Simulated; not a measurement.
Program: an electronic-structure code.

The input (input.yaml):

```yaml
crystal:
  periodic: [false, false, false]
  atoms:
    - { symbol: "N", position_ang: [0.87772, 1.339167, 1.21771] }
    - { symbol: C, position_ang: [-0.370111, 1.489126, 1.168989] }
    - { symbol: Ge, position_ang: [-1.436776, 0.224403, 0.07366] }
    - { symbol: Si, position_ang: [0.095105, -1.533862, -0.562815] }
    - { symbol: "N", position_ang: [1.543343, -0.906614, -1.255698] }
    - { symbol: H, position_ang: [1.326008, 2.034747, 1.79871] }
    - { symbol: H, position_ang: [-0.865677, 2.300852, 1.715826] }
    - { symbol: H, position_ang: [-2.643075, -0.234288, 0.916788] }
    - { symbol: H, position_ang: [-2.003656, 1.02002, -1.119244] }
    - { symbol: H, position_ang: [-0.543749, -2.419836, -1.567083] }
    - { symbol: H, position_ang: [0.362305, -2.325425, 0.66173] }
    - { symbol: H, position_ang: [1.661765, -0.864524, -2.248397] }
    - { symbol: H, position_ang: [2.017298, -0.158566, -0.785377] }
basis:
  gaussian: { orbitals: def2-SVP }
hamiltonian:
  xc: hf
neb:
  order_check: false
  images: 6
  f_tol: 0.05
  max_iterations: 8
  climbing: false
  final_atoms:
    - { symbol: "N", position_ang: [0.97903629, 1.1956613, 0.80039136] }
    - { symbol: C, position_ang: [-0.25517627, 1.33216841, 1.02361002] }
    - { symbol: Ge, position_ang: [-1.60560962, 0.21677975, 0.0496894] }
    - { symbol: Si, position_ang: [-0.64777764, -1.8645149, -0.86438452] }
    - { symbol: "N", position_ang: [1.19194165, -1.02201204, -1.13312416] }
    - { symbol: H, position_ang: [1.54826666, 1.82639917, 1.34614399] }
    - { symbol: H, position_ang: [-0.59697455, 2.0799761, 1.75052244] }
    - { symbol: H, position_ang: [-2.73950769, -0.02841501, 1.06942454] }
    - { symbol: H, position_ang: [-2.19367525, 1.20546033, -0.98593768] }
    - { symbol: H, position_ang: [1.90087661, -1.73274498, -1.04246425] }
    - { symbol: H, position_ang: [-0.22245647, -2.33271375, 0.51358015] }
    - { symbol: H, position_ang: [1.28228301, -0.63040221, -2.05736041] }
    - { symbol: H, position_ang: [1.37927326, -0.28044217, -0.45529188] }
  initial_path: idpp
  relax_end_points: true
```

Run as:

```bash
$ dft run input.yaml --threads 2 --pin off --max-ram 3072MiB --backend cpu --events-out ev --progress --plain --runs-dir out
```

Task: Does this input run?

Result: The program refused the input.

```
Error: invalid value for `basis.gaussian`: such a run doesn't read neb.relax_end_points; remove what it names
```

The run behind this (13 atoms in its input) lasted 0.02 s of wall time on 2 threads of Intel Xeon 6975P-C (Granite Rapids). The host was shared, and the program was a development build.
